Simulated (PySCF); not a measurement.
Choosing a molecule for a target property.

All species are isolated and taken at one optimised geometry, non-relativistic unless stated; the electronic structure was computed with PySCF and density fitting.

Dipoles, sizes and rotational constants follow the conformer. The torsions of the flexible species, by atom-mapped SMILES:
- `[CH3:1][C:2](=[S:3])[S:4][Si@@H:5]([Cl:6])[CH:7]([CH3:8])[CH3:9]`: C1–C2–S4–Si5 -178°, C2–S4–Si5–Cl6 70°, S4–Si5–C7–C8 178°
- `[CH3:1][N:2]([CH3:3])[C@@H:4]1[CH:5]=[CH:6][Si@@H:7]1[C:8]#[N:9]`: C1–N2–C4–C5 -62°
- `[CH3:1][CH2:2][n:3]1[n:4][n+:5]([CH3:6])[cH:7][c:8]1[CH3:9]`: C1–C2–N3–N4 92°
- `[CH3:1][CH2:2][CH2:3][C@@H:4]([CH2:5][CH3:6])[C:7](=[O:8])[Cl:9]`: C1–C2–C3–C4 -177°, C2–C3–C4–C5 175°, C3–C4–C5–C6 -175°, C3–C4–C7–O8 -61°
- `[CH3:1][S:2][Si@@H:3]([F:4])[CH2:5][C@H:6]([CH3:7])[SiH3:8]`: C1–S2–Si3–F4 46°, S2–Si3–C5–C6 -168°, Si3–C5–C6–C7 -67°
- `[CH2:1]=[N:2][CH2:3][SiH2:4][n:5]1[cH:6][cH:7][cH:8][cH:9]1`: C1–N2–C3–Si4 109°, N2–C3–Si4–N5 61°, C3–Si4–N5–C6 95°

The conformers of `OC1CCCC1` aren't listed.

Task: Wanted: HOMO energy between -7.3 eV and -6.5 eV (PBE0/pcSseg-1) and HOMO–LUMO gap above 6 eV (PBE0/pcSseg-1), at GFN2-xTB geometries. Which candidate meets both?
A. `OC1CCCC1`
B. `CC(=S)S[Si@@H](Cl)C(C)C`
C. `CN(C)[C@@H]1C=C[Si@@H]1C#N`
D. `CS[Si@@H](F)C[C@H](C)[SiH3]`
E. `CCC[C@@H](CC)C(=O)Cl`
F. `CCn1n[n+](C)cc1C`
G. `C=NC[SiH2]n1cccc1`

Result: D. Computed values:
```csv
species,HOMO energy,HOMO–LUMO gap
CCn1n[n+](C)cc1C,-12.62 eV,7.04 eV
CCC[C@@H](CC)C(=O)Cl,-8.40 eV,7.40 eV
OC1CCCC1,-7.56 eV,8.87 eV
CS[Si@@H](F)C[C@H](C)[SiH3],-7.02 eV,7.18 eV
CC(=S)S[Si@@H](Cl)C(C)C,-6.53 eV,4.47 eV
CN(C)[C@@H]1C=C[Si@@H]1C#N,-6.41 eV,5.41 eV
C=NC[SiH2]n1cccc1,-6.07 eV,5.57 eV
```

Time and hardware: 7 timed runs behind this (PBE0/pcSseg-1 NMR shielding; inputs of 16 to 22 atoms) took 15 s to 2.7 min of wall time each (median 87 s), on one thread of Arm Neoverse N1 or Intel Xeon at 2.5 GHz (where recorded). Some hosts were shared with other jobs.
